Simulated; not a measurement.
Reactions of Al2FH3OS (`[OH][Al]([SH])[AlH][F]`).

Program: an electronic-structure code. Geometries: PBE0-D4/def2-TZVP. ΔE: electronic, gas phase. CCSD(T)/CBS adds triple-zeta CCSD(T) − MP2 to the extrapolated MP2 energy (def2 sets, frozen cores). This one scheme is used for every species. DFT in def2-TZVPP. For Se outer-core shells are correlated without core-valence functions, which leaves a few kJ/mol of doubt a bond. Scalar relativity is left out up to krypton. Each species was taken in one conformer, which may not be the lowest.

| reaction | revPBE-D4 (kJ/mol) | LDA (SPW92) (kJ/mol) | B97M-V (kJ/mol) |
| --- | --- | --- | --- |
| `[OH][Al]([SH])[AlH][F]` + `[CH3][AlH][CH3]` → `[CH3][AlH][AlH][F]` + `[CH3][Al]([OH])[SH]` | 5 | 6 | 5 |
| `[OH][Al]([SH])[AlH][F]` + H₂Se → `[F][AlH][SeH]` + `[OH][AlH][SH]` | -99 | -99 | -119 |
| `[OH][Al]([SH])[AlH][F]` + H–F → `[F][AlH][F]` + `[OH][AlH][SH]` | -156 | -158 | -194 |
| `[OH][Al]([SH])[AlH][F]` + CH₃NH₂ → `C[NH][AlH][F]` + `[OH][AlH][SH]` | -70 | -77 | -97 |
| `[OH][Al]([SH])[AlH][F]` + silanol → `O[SiH2][AlH][F]` + `[OH][AlH][SH]` | 18 | 18 | 7 |
| `[OH][Al]([SH])[AlH][F]` + `BO` → `O[BH][AlH][F]` + `[OH][AlH][SH]` | 52 | 52 | 40 |
| `[OH][Al]([SH])[AlH][F]` + CH₃OH → `C[O][Al]([OH])[SH]` + `[F][AlH2]` | -96 | -97 | -127 |
| `[OH][Al]([SH])[AlH][F]` + acetylene → `C#[C][AlH][F]` + `[OH][AlH][SH]` | -41 | -36 | -69 |

(1) Give the CCSD(T)/CBS values in the same order. (Estimate.)

Largest T1 diagnostic: 0.014, for `O[BH][AlH][F]`.

## Answers

(1) The program gave: 5, -112, -174, -83, 24, 52, -113, -51 kJ/mol.

Wall-clock times of runs on species here (2 to 10 atoms): revPBE-D4/def2-TZVPP single point (20 runs), 0.15 to 3.1 s each; PBE0-D4/def2-TZVP vibrational analysis (20 runs), 1.2 s to 2.9 min each. They ran on 2 to 4 threads of various AMD EPYC, Arm Neoverse and Intel Xeon processors (where recorded). Some hosts were shared with other jobs. The program was a development build.
